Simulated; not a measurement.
Reaction (cleavage of the Si–Si bond): `[SiH3]B[SiH2][SiH3]` + `BN[SiH2]C` → `BN([SiH3])[SiH2]C` + `[SiH3]B[SiH3]`

Computed with an electronic-structure code on PBE0-D4/def2-TZVP structures; ΔE is electronic, products minus reactants. CCSD(T)/CBS adds triple-zeta CCSD(T) − MP2 to the extrapolated MP2 energy (def2 sets, frozen cores). This one scheme is used for every species. Functionals use def2-TZVPP. B3LYP here is the variant with VWN-RPA as its local correlation; programs differ in this. Each species was taken in one conformer, which may not be the lowest.

Task: Is it downhill or uphill in electronic energy at CCSD(T)/CBS, and by how much? (Estimate.)

Result: The calculation gave: Downhill: ΔE = -29.0 kJ/mol.

Task: What do these levels give: PBE-D4, B3LYP-D4, ωB97X-V, ωB97M-V, r2SCAN, B3LYP, HF/def2-TZVPP, SCS-MP2/def2-TZVPP, CCSD/def2-TZVPP, CCSD(T)/def2-TZVPP, SCS-MP2/def2-QZVPP, HF/CBS(def2)? (An estimate is asked.)

Result: the program gave: PBE-D4 -3.5, B3LYP-D4 -24.7, ωB97X-V -27.2, ωB97M-V -30.4, r2SCAN -15.7, B3LYP -20.9, HF/def2-TZVPP -46.1, SCS-MP2/def2-TZVPP -39.6, CCSD/def2-TZVPP -31.8, CCSD(T)/def2-TZVPP -29.2, SCS-MP2/def2-QZVPP -39.8, HF/CBS(def2) -48.0 kJ/mol.

Largest T1 diagnostic among the species: 0.015.

The D4 term adds −3.8 kJ/mol with B3LYP and −1.9 kJ/mol with PBE0; it sums over pairs of atoms, weighted by their polarisabilities, and B3LYP, whose exchange is more repulsive, gets the larger term. From PBE to PBE0 (25 % exact exchange), in def2-TZVPP and without D4, ΔE moves by −8.6 kJ/mol. In def2-TZVPP, CCSD(T) changes the Hartree–Fock value by +16.9 kJ/mol (the triples alone add +2.6 kJ/mol) and MP2 changes it by +10.4 kJ/mol.

Wall times of runs on species here (10 to 15 atoms): PBE-D4/def2-TZVPP single point (4 runs), 2.8 to 4.6 s each on 2 to 4 threads, plus one NVIDIA H100 GPU for one of the runs; PBE0-D4/def2-TZVP vibrational analysis (3 runs), 90 s to 3.8 min each on 2 threads, plus one NVIDIA H100 GPU for one of the runs. They ran on various AMD EPYC, Arm Neoverse and Intel Xeon processors (where recorded). Some hosts and some GPUs were shared, so the times are rough. The program was a development build.
